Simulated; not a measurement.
Total energies of `C[NH2+][B-](C)(C)Cl`.

```xyz
17

C    -2.066    0.132   -0.171
N    -0.851   -0.684   -0.016
B     0.592    0.045   -0.311
C     1.706   -1.053    0.027
C     0.680    1.411    0.514
Cl    0.502    0.357   -2.176
H    -2.053    0.927    0.571
H    -2.963   -0.475   -0.044
H    -2.049    0.573   -1.166
H    -0.887   -1.475   -0.656
H    -0.806   -1.070    0.924
H     1.739   -1.296    1.098
H     2.697   -0.675   -0.236
H     1.576   -1.992   -0.525
H    -0.059    2.161    0.216
H     0.581    1.251    1.596
H     1.662    1.864    0.357
```

Charge 0, multiplicity 1. The geometry is a stationary point of PBE0-D4/def2-TZVP. It is one conformer, not always the lowest. Basis def2-TZVPP.

RPA on PBE orbitals: Hartree–Fock energy of these orbitals -658.74658 Eh, correlation -1.79519 Eh (frozen core).

```csv
functional,energy without D4 (Eh),D4 term (kJ/mol)
revPBE,-660.75896,-124.6
ωB97M-V,-660.77948,–
```

(1) Give the same for LDA (SPW92), PBE, BLYP, r2SCAN, B97M-V, PBE0, B3LYP, r2SCANh, r2SCAN0, HSE06 (plane-wave form), BHLYP, CAM-B3LYP, LC-ωPBE, ωB97X-V, B2PLYP, PBE-QIDH. (An estimate is asked.)

B3LYP takes the VWN-RPA correlation (the form of Gaussian; ORCA's B3LYP/G). HSE06 is the plane-wave form, built on full-range PBE exchange. The double hybrids freeze the cores in their second-order part.

Results:

(1) The calculation gave: 
| functional | energy without D4 (Eh) | D4 term (kJ/mol) |
| --- | --- | --- |
| LDA (SPW92) | -657.53651 | – |
| PBE | -660.43632 | -39.0 |
| BLYP | -660.78780 | -85.8 |
| r2SCAN | -660.76082 | -10.3 |
| B97M-V | -660.80481 | – |
| PBE0 | -660.51431 | -33.1 |
| B3LYP | -660.94386 | -62.1 |
| r2SCANh | -660.75357 | -10.7 |
| r2SCAN0 | -660.74382 | -11.8 |
| HSE06 (plane-wave form) | -660.49370 | -30.6 |
| BHLYP | -660.78931 | -44.2 |
| CAM-B3LYP | -660.81456 | -33.2 |
| LC-ωPBE | -660.67294 | – |
| ωB97X-V | -660.79530 | – |
| B2PLYP | -660.59442 | – |
| PBE-QIDH | -660.41100 | – |

LC-ωPBE has ω = 0.4 bohr⁻¹.

Wall-clock times of runs on this molecule (17 atoms): LC-wPBE/def2-TZVPP single point, 5.5 s; PBE0-D4/def2-TZVPP single point, 7 s; wB97X-V/def2-TZVPP single point, 16 s; B97M-V/def2-TZVPP single point, 19 s; wB97M-V/def2-TZVPP single point, 24 s; PBE0-D4/def2-TZVP relaxation, 58 s. They ran on 4 threads of Arm Neoverse V1. The hosts were shared, and the program was a development build.
